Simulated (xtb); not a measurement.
Al(Me)2(PH2) (C2H8AlP), SMILES [CH3][Al]([CH3])[PH2]. All values are semi-empirical tight-binding results from xtb (GFN2-xTB unless named), good for trends rather than for accurate numbers. Geometry optimised at GFN2-xTB. The structure was generated by enumeration; whether it is a known compound was not checked. Other conformers were not sampled.

Optimised geometry:

Bonded distances (Å): Al1–C2 1.993, Al1–C6 1.993, Al1–P10 2.339, C2–H3 1.096, C2–H4 1.095, C2–H5 1.097, C6–H7 1.096, C6–H8 1.097, C6–H9 1.095, P10–H11 1.396, P10–H12 1.396. Bond angles (°): C2–Al1–C6 124.2, C2–Al1–P10 117.9, C6–Al1–P10 117.9, Al1–C2–H3 112.8, Al1–C2–H4 112.1, Al1–C2–H5 112.0, H3–C2–H4 106.2, H3–C2–H5 106.3, H4–C2–H5 107.0, Al1–C6–H7 112.8, Al1–C6–H8 112.0, Al1–C6–H9 112.1, H7–C6–H8 106.2, H7–C6–H9 106.2, H8–C6–H9 107.0, Al1–P10–H11 90.2, Al1–P10–H12 90.2, H11–P10–H12 91.9.

For metal compounds this method's bond lengths and energies can be far off.

```json
{
  "orbital_gap": "3.64 eV",
  "zero_point_energy": "52.6 kcal/mol",
  "G − E(el) at 298.15 K (modified RRHO)": "31.2 kcal/mol"
}
```

Computed atomic charges and the Wiberg bond orders between heavy atoms:
charges (e) Al1 0.27, C2 -0.22, H3 0.05, H4 0.05, H5 0.06, C6 -0.22, H7 0.05, H8 0.05, H9 0.05, P10 -0.21, H11 0.04, H12 0.04. Bond orders Al1–C2 1.02, Al1–C6 1.02, Al1–P10 1.04.
